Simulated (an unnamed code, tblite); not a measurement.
Forces on V(en)(acac)2 (C12H22N2O4V) at its PBE-D4/def2-SVP geometry. The state is a quartet with charge 0.

The xTB rows come from tblite. Correlated methods freeze 23 core orbitals; core or outer-core shells of V are correlated, in sets that lack core-valence functions. Single mean-field runs in def2-TZVP are fitted with def2-universal-jkfit.

GFN2-xTB (tblite), largest force 1.47 eV/Å:

```xyz
41
positions Å, forces eV/Å
V    -0.051   -0.089   -0.024   -0.012   -0.025   -0.007
N     0.347   -2.258   -0.071   -0.025   -0.407   -0.064
C    -0.953   -2.947   -0.161    0.293    0.049    0.431
C    -1.852   -2.205   -1.152   -0.038    0.419   -0.311
N    -2.020   -0.810   -0.710   -0.321   -0.235   -0.099
H     0.956   -2.474   -0.873   -0.375    0.089    0.291
H     0.854   -2.515    0.785   -0.314    0.123   -0.367
H    -0.870   -4.018   -0.454    0.078    0.375    0.022
H    -1.411   -2.910    0.849    0.153    0.061   -0.429
H    -1.358   -2.174   -2.145   -0.126   -0.011    0.442
H    -2.815   -2.753   -1.273    0.260    0.248    0.136
H    -2.699   -0.727    0.060    0.339   -0.148   -0.305
H    -2.340   -0.204   -1.476    0.202   -0.330    0.311
O     1.822    0.232    0.546    0.853    0.019   -0.876
C     2.851    0.283   -0.232   -1.264   -0.091   -0.007
C     4.175    0.512    0.465    0.567    0.129    0.333
C     2.817    0.145   -1.642    0.015    0.024    0.104
C     1.652   -0.012   -2.432   -0.968    0.107    1.105
C     1.765   -0.086   -3.939    0.043   -0.011   -0.680
O     0.449   -0.078   -1.959    1.423    0.069   -0.293
H     5.042    0.428   -0.218   -0.552    0.022    0.363
H     4.184    1.523    0.928   -0.053   -0.577   -0.335
H     4.291   -0.213    1.299   -0.077    0.369   -0.512
H     3.777    0.202   -2.174   -0.514   -0.018    0.282
H     2.814   -0.148   -4.288   -0.614    0.024    0.268
H     1.295    0.812   -4.396    0.309   -0.508    0.340
H     1.202   -0.964   -4.323    0.354    0.475    0.254
O    -0.716   -0.406    1.834   -0.800    1.057    0.581
C    -1.434    0.411    2.534    0.851   -0.308   -1.154
C    -1.859   -0.095    3.896   -0.169   -0.225    0.622
C    -1.804    1.712    2.116    0.026    0.059   -0.080
C    -1.431    2.330    0.896    0.646   -1.051   -0.282
C    -1.853    3.757    0.620   -0.150    0.632   -0.141
O    -0.735    1.773   -0.038   -0.642    0.359    0.968
H    -2.568    0.587    4.405    0.418   -0.381   -0.361
H    -2.322   -1.100    3.803    0.232    0.601    0.019
H    -0.964   -0.221    4.545   -0.514    0.136   -0.433
H    -2.406    2.310    2.816    0.330   -0.315   -0.368
H    -2.539    4.160    1.389    0.393   -0.295   -0.426
H    -2.338    3.820   -0.376    0.236   -0.081    0.575
H    -0.954    4.409    0.570   -0.491   -0.430    0.084
```

PBE-D4/def2-TZVP (unnamed code), largest force 0.37 eV/Å:

```
V -0.040 -0.075 -0.023
N 0.295 -0.088 0.013
C -0.231 -0.260 0.131
C -0.050 -0.258 -0.263
N -0.231 0.199 0.017
H -0.157 0.031 0.159
H -0.133 0.031 -0.178
H -0.003 0.289 0.065
H 0.124 -0.013 -0.260
H -0.134 -0.006 0.255
H 0.246 0.158 0.049
H 0.143 -0.051 -0.164
H 0.064 -0.158 0.144
O 0.142 0.044 0.026
C 0.074 -0.019 -0.246
C 0.150 0.057 0.151
C 0.011 0.017 0.001
C 0.201 0.032 0.067
C -0.036 0.003 -0.215
O 0.111 0.045 -0.131
H -0.259 0.014 0.169
H -0.012 -0.273 -0.145
H -0.023 0.182 -0.241
H -0.271 -0.020 0.153
H -0.293 0.015 0.123
H 0.140 -0.243 0.141
H 0.176 0.231 0.110
O -0.051 0.055 0.157
C -0.076 0.207 -0.001
C -0.021 -0.109 0.189
C 0.003 0.014 0.009
C -0.098 -0.034 0.237
C -0.009 0.195 -0.087
O -0.040 0.137 0.013
H 0.201 -0.182 -0.167
H 0.108 0.290 0.022
H -0.246 0.051 -0.190
H 0.166 -0.170 -0.201
H 0.183 -0.135 -0.193
H 0.108 -0.024 0.271
H -0.232 -0.184 0.031
```

PBE-QIDH/def2-TZVP (unnamed code), largest force 2.56 eV/Å:

```
V -0.402 -0.740 -0.192
N 0.412 -0.591 0.009
C -0.081 -0.165 0.175
C -0.050 -0.076 -0.236
N -0.700 0.054 -0.143
H -0.526 0.111 0.614
H -0.421 0.122 -0.647
H -0.030 0.688 0.162
H 0.285 0.000 -0.628
H -0.290 -0.009 0.625
H 0.600 0.360 0.105
H 0.508 -0.137 -0.621
H 0.206 -0.521 0.543
O 2.278 0.281 -1.127
C -1.314 -0.070 0.819
C 0.307 0.072 0.185
C 0.073 -0.006 -0.221
C -1.162 0.117 0.813
C 0.024 -0.005 -0.370
O 2.041 0.071 -1.387
H -0.566 0.039 0.397
H -0.085 -0.652 -0.364
H -0.125 0.435 -0.592
H -0.630 -0.046 0.349
H -0.651 0.036 0.261
H 0.314 -0.569 0.401
H 0.383 0.556 0.331
O -1.369 1.144 1.700
C 0.909 -0.566 -0.925
C -0.091 -0.122 0.339
C -0.097 -0.029 0.214
C 0.859 -0.770 -1.027
C -0.079 0.340 -0.081
O -1.287 1.527 1.580
H 0.447 -0.407 -0.358
H 0.296 0.691 -0.015
H -0.553 0.135 -0.510
H 0.386 -0.396 -0.462
H 0.420 -0.285 -0.454
H 0.300 -0.118 0.660
H -0.539 -0.501 0.077
```

Timing (inputs of 41 atoms; wall time, on AMD EPYC 7R13): PBE-D4/def2-TZVP single point in the unnamed code, 15 s on one NVIDIA H100 GPU, with 2 threads. The hosts and some GPUs were shared with other jobs. The unnamed code was a development build.
